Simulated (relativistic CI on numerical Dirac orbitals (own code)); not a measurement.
U⁴⁺: 5d photoemission

Computed with this model: Dirac-Coulomb-Breit CI, separate exchange-only KLI orbitals for each configuration, QED by a radiative potential, valence Slater integrals scaled by 0.9, multiplet model of photoemission in the sudden approximation; configurations [Rn] 5f2 → [Xe] 4f14 5d9 5f2 6s2 6p6; 80 K; Lorentzian 1.12 eV and Gaussian 0.6 eV FWHM. Energies are those of the free ion, without screening or charge transfer. The energies are binding energies and can lie tens of eV above those of solids. S is read from ⟨S²⟩ = S(S + 1).

free ion: ground-state S = 0.94, centroid 147.32 eV. Peaks (eV, height): 142.8 (100), 147.8 (17), 150.6 (47), 152.2 (42), 163.6 (15), 170.0 (9).

Strongest unbroadened transitions for free ion:

| Energy (eV) | Relative strength |
| --- | --- |
| 140.68 | 24.2 |
| 140.79 | 22.9 |
| 141.31 | 12.3 |
| 142.06 | 18.5 |
| 142.72 | 100.0 |
| 142.87 | 31.0 |
| 142.88 | 13.3 |
| 143.59 | 62.1 |
| 144.06 | 10.8 |
| 144.50 | 15.0 |
| 145.06 | 22.5 |
| 147.84 | 11.1 |
| 148.93 | 14.0 |
| 150.48 | 79.6 |
| 151.92 | 26.7 |
| 152.38 | 41.6 |
| 163.59 | 30.0 |
| 169.97 | 15.3 |
